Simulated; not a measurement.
Species: CHBN, SMILES `[BH-]C#N` (charge -1, multiplicity 3).

Task: Give a relaxed geometry from the program with PBE0-D3(BJ)/def2-TZVPD.

Result: Several could match; the one computed here: the end point of this relaxation (other conformers can exist; outside a Z-matrix the atoms follow the SMILES, hydrogens last).
Cartesian coordinates (Å) in one orientation:
```xyz
4

B     -0.828     0.035    -0.467
C      0.636    -0.044    -0.586
N      1.803    -0.111    -0.758
H     -1.611     0.121     0.430
```
